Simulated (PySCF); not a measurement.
Results of a calculation; reference values are marked as such.
**SiGeH5NClO**

The system: SiGeH5NClO, a small molecule (built as: Ge site whose three back bonds go to NHSiH3, OH, Cl); neutral, doublet. The structure, one conformer, was relaxed in the gas phase by PBE0-D3(BJ)/def2-SVP. No frequency run checks that it is a minimum.

SMILES: [OH][Ge]([Cl])[NH][SiH3]

Coordinates in Å:
```
Ge1     1.348    0.571    0.260
N2     -0.140   -0.472    0.326
Si3    -1.806    0.002    0.104
O4      2.628   -0.663    0.149
Cl5     1.284    1.796   -1.563
H6      0.079   -1.436    0.571
H7     -2.638   -0.360    1.293
H8     -1.811    1.481   -0.079
H9     -2.412   -0.654   -1.095
H10     3.510   -0.290    0.034
```

EPR values by unrestricted B3LYP, IGLO-III on Cl N O Si, def2-TZVP-core on Ge, pcH-1 on H (-core: s and p functions uncontracted, three tight s functions added).

Q: Predict g and the largest hyperfine couplings. Where does the spin sit?

A: g = 1.9989, 2.0024, 2.0031. The spin sits on Ge1 (62 %, bonded to 1 Cl + 1 N + 1 O) by Mulliken populations.
```tsv
atom	isotope	isotropic (MHz)	dipolar, principal values (MHz)
Ge1	73Ge	-453.7	-39.6, 19.5, 20.0
Cl5	35Cl	44.3	-33.1, -32.7, 65.9
O4	17O	-24.2	-42.9, 20.9, 22.1
N2	14N	36.9	-7.2, -7.1, 14.3
H10	1H	-9.6	-11.6, -3.5, 15.1
H9	1H	13.2	-1.1, -0.7, 1.8
```

Q: How do the isotropic couplings move with BHandHLYP?

A: Ge1 -453.7 to -476.6 MHz, Cl5 44.3 to 46.6 MHz, O4 -24.2 to -28.5 MHz, N2 36.9 to 37.9 MHz.

Hyperfine couplings lack scalar relativity, which matters from Cu on.

Timing: of two timed runs behind this (inputs of 10 atoms), the shorter took 92 s of wall time and the longer 93 s, on one thread of AMD EPYC 9R45. The hosts were shared, so the times are rough.
